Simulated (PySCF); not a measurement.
Cl4SW, charge -1, quartet, geometry from GFN2-xTB of the parent state (such geometries of metal compounds can be far from the true shape) (an excited spin state: W(V) is d¹, so the ground state should be a doublet) (core potentials on W).

The PySCF input:
```python
from pyscf import gto, scf, dft

mol = gto.Mole()
mol.atom = '''
    W     0.00286310   -0.07759705    0.04671073
    S     0.07189569   -1.94854917    1.17295890
    Cl   -1.59022183   -0.31037545   -1.64810503
    Cl    1.55015711    1.39622747    0.99445985
    Cl    1.55126637   -0.22472173   -1.69837021
    Cl   -1.59133109    1.31057375    1.04472503
'''
mol.basis = 'def2-sv(p)'
mol.ecp = {'W': 'def2-sv(p)'}
mol.charge = -1
mol.spin = 3
mol.verbose = 4
mol.build()

mf = dft.UKS(mol)
mf.xc = 'b3lyp'
mf = mf.density_fit(auxbasis='def2-universal-jkfit')
mf.kernel()
mf.analyze()
```

**Question.** Estimate the total energy that DF-B3LYP/def2-SV(P) in PySCF returns for this input.

**Answer.** -2305.6874 Eh

**Question.** Estimate the HOMO energy that DF-B3LYP/def2-SV(P) returns for this input.

**Answer.** -0.47 eV

**Question.** Give the nuclear repulsion energy at the level DF-B3LYP/def2-SV(P).

**Answer.** 690.4550 Eh

**Question.** What is the computed number of basis functions (DF-B3LYP/def2-SV(P))?

**Answer.** 115

The total energy and the HOMO energy belong to the quartet on which the SCF converged, not to the anion's ground state. Its lowest empty β orbital lies below the highest occupied α orbital, whose energy is the HOMO energy given here.
